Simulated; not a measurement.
Reactions of C3H9AlS (`C[CH2][Al]([CH3])[SH]`).

Gas-phase electronic energies from the program, PBE0-D4/def2-TZVP geometries. CCSD(T)/CBS is the MP2 limit (def2-TZVPP, def2-QZVPP) plus CCSD(T) − MP2 in def2-TZVPP, frozen cores. This one scheme is used for every species. Functionals use def2-TZVPP. One conformer a species, not always the lowest. Close contacts that the SMILES don't draw, and that count in the energies: S···Al 2.52 Å in `[CH3][Al]([CH3])[CH2]S`.

| reaction | CCSD(T)/CBS(def2) (kJ/mol) |
| --- | --- |
| `C[CH2][Al]([CH3])[SH]` + `CC(C)C#N` → `CCC(C)C#N` + `C[CH2][AlH][SH]` | 43 |
| `C[CH2][Al]([CH3])[SH]` + BH₃ → `[BH2][Al]([CH3])[CH2]C` + H₂S | ? |
| `C[CH2][Al]([CH3])[SH]` → `[CH3][Al]([CH3])[CH2]S` | 106 |
| `C[CH2][Al]([CH3])[SH]` + H₂ → `C[CH2][AlH][CH3]` + H₂S | 112 |

Q: Fill in the missing values. (Estimate.)

A: The calculation gave: `C[CH2][Al]([CH3])[SH]` + BH₃ → `[BH2][Al]([CH3])[CH2]C` + H₂S: +157.4 kJ/mol.

Largest T1 diagnostic: 0.011, for `CC(C)C#N`.

Wall times of runs on species here: PBE0-D4/def2-TZVP vibrational analysis (9 runs), 0.15 s to 6.4 min each. They ran on 2 to 4 threads of various AMD EPYC, Arm Neoverse and Intel Xeon processors (where recorded), plus one NVIDIA H100 GPU for one of the runs. Some shared hosts and GPUs; development build.
